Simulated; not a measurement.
Intended: F$_{2}$La, doublet, at a GFN2-xTB geometry (such geometries of metal compounds can be far from the true shape) (the multiplicity is a formal guess) (core potentials on La), WB97X/def2-SVP.

The program was given this input:
Input:
```yaml
crystal:
  periodic: [false, false, false]
  atoms:
    - {symbol: La, position_ang: [0.35119851, 0.23883053, 0.07480380]}
    - {symbol: F, position_ang: [-1.58633943, 0.28362235, -1.33070388]}
    - {symbol: F, position_ang: [-0.63791783, -1.79621569, 0.85694648]}
basis:
  gaussian:
    orbitals: def2-SVP
hamiltonian:
  xc: {name: wB97X}
```

Output, abridged:

```
Functional definition: wB97X
563 factors; integrals over basis functions are off by at most 6.4e-4 eV
133 factors; integrals over basis functions are off by at most 8.4e-5 eV
mean field evaluation 1: about -6281.5366 eV, gradient 5.9e1 eV
mean field evaluation 2: about -6281.5459 eV, gradient 5.9e1 eV
mean field evaluation 4: about -6289.0786 eV, gradient 5.1e0 eV
mean field evaluation 8: about -6289.3054 eV, gradient 7.2e-1 eV
mean field evaluation 16: about -6289.3339 eV, gradient 1.7e-2 eV
mean field evaluation 32: about -6243.1332 eV, gradient 1.1e2 eV
mean field evaluation 64: about -6224.2433 eV, gradient 7.0e1 eV
mean field -6289.33397939 eV, -231.1287606790 hartree, gradient 2.0e-5 eV, S^2 0.750000; 4 other end points of the search recorded, 0 dependent functions left out
reference -6289.33394602 eV, -231.1287594527 hartree; 15, 14 occupied and 45, 46 virtual orbitals, 563 factors
Total energy: -6289.33394602 eV, -231.1287594527 hartree
```

Task: What went wrong, and how is it mended?

Result: The magnetization block was left out for an open shell. The run ends without an error, but with the result of another method (restricted open-shell): -231.12876 Eh against -231.12900 Eh for the correct input (0.150 kcal/mol). Mend: spin_polarized with the unpaired electrons.
```diff
   xc: {name: wB97X}
+magnetization: {spin_polarized: true, initial_magnetization: 1}
```
